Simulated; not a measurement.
Results of a calculation; reference values are marked as such.
Ta I, configuration [Xe] 4f14 5d3 6s1 7s1 (not the ground configuration). Code: a radial shooting solver on a logarithmic mesh with Libxc functionals. Model: scalar-relativistic Kohn-Sham, LDA (Slater exchange, VWN5 correlation), spin-polarised, spherical densities, point nucleus; open shells are filled with parallel spins first (spin-orbit coupling, left out, can overturn this in heavy ions).

Normalised radial functions P(r) = r R(r), r in bohr:

```
   r/bohr * 5p up (the largest magnitude, 1.02, reaches the edge; | marks zero)
 0.003697                             *
 0.005132                             |*
 0.007182                             |*
  0.01005                             | *
  0.01406                             |  *
  0.01968                             |   *
  0.02754                             |     *
  0.03853                             |      *
  0.05392                             |    *
  0.07546                             |*
   0.1056                        *    |
   0.1466                    *        |
   0.2051                         *   |
    0.287                             |       *
   0.4016                             |             *
    0.562                             | *
   0.7865            *                |
    1.101  *                          |
     1.54        *                    |
    2.155                   *         |
    3.016                          *  |
     4.22                             *
    5.858                             *
    8.197                             *
    11.47                             *
    16.05                             *
    22.46                             *
```

5p up: eigenvalue -43.777 eV, 3 radial nodes at r = 0.0804, 0.234, 0.584 bohr, <r> = 1.30 bohr, 90 % of the charge inside 1.91 bohr.

The run behind this needed 0.39 s of wall time on one thread (processor not recorded).
